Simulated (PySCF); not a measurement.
All of these have the formula C3H9ClOSi2. Computed with TDDFT B3LYP/def2-SVPD, vertical, gas phase, core orbitals frozen in the response (PySCF). Geometries: GFN2-xTB; one conformer of each isolated species. Triplets are in the Tamm–Dancoff approximation.

A. `[SiH2]([SiH2]O)[C@@H](C=C)Cl`
B. `C=C[Si@@H](OC)[SiH2]Cl`
C. `C=C[SiH2][C@H](Cl)[SiH2]O`

Lowest singlet levels (six at most, fewer where fewer were computed) with oscillator strengths:

1. 5.56 eV (f 0.006); 5.84 eV (f 0.129); 6.26 eV (f 0.006); 6.35 eV (f 0.003); 6.49 eV (f 0.030); 6.51 eV (f 0.114); T1 4.24 eV
2. 5.93 eV (f 0.005); 6.13 eV (f 0.003); 6.42 eV (f 0.017); 6.53 eV (f 0.010); 6.63 eV (f 0.009); 6.72 eV (f 0.004); T1 4.39 eV
3. 5.49 eV (f 0.055); 5.80 eV (f 0.013); 6.23 eV (f 0.041); 6.39 eV (f 0.003); 6.46 eV (f 0.076); 6.65 eV (f 0.039); T1 4.23 eV

Question: Which spectrum belongs to which structure?

Answer: 1 = A, 2 = C, 3 = B.
- A: S1 at 5.56 eV, HOMO→LUMO (94%); Löwdin shares by element: HOMO carbon 61%, chlorine 13% (atoms not listed hold the other 26%); LUMO silicon 46%, oxygen 15%, hydrogen 8% or more (atoms not listed hold the other 32%); HOMO -7.20 and LUMO -0.93 eV.
- B: S1 at 5.49 eV, HOMO→LUMO (81%), HOMO-1→LUMO (13%); Löwdin shares by element: HOMO carbon 31% or more, silicon 17% or more, chlorine 15% (atoms not listed hold the other 36%); LUMO carbon 43% or more, silicon 31% (atoms not listed hold the other 27%); HOMO -7.50 and LUMO -1.22 eV.
- C: S1 at 5.93 eV, HOMO→LUMO (66%), HOMO→LUMO+1 (30%); Löwdin shares by element: HOMO chlorine 41%, carbon 24% or more, silicon 17% (atoms not listed hold the other 17%); LUMO carbon 60% or more, silicon 10% or more, hydrogen 5% or more (atoms not listed hold the other 25%); HOMO -7.74 and LUMO -0.90 eV.
A and B have S1 within 0.08 eV of each other; their strongest listed levels stand at 5.84 eV (f 0.129) and 6.46 eV (f 0.076).

Timing: 3 timed runs behind this (TDDFT B3LYP/def2-SVPD; inputs of 16 atoms) needed 53 to 91 s of wall time each, on one thread of Arm Neoverse N1 or Arm Neoverse V1. The hosts were shared, so the times are rough.
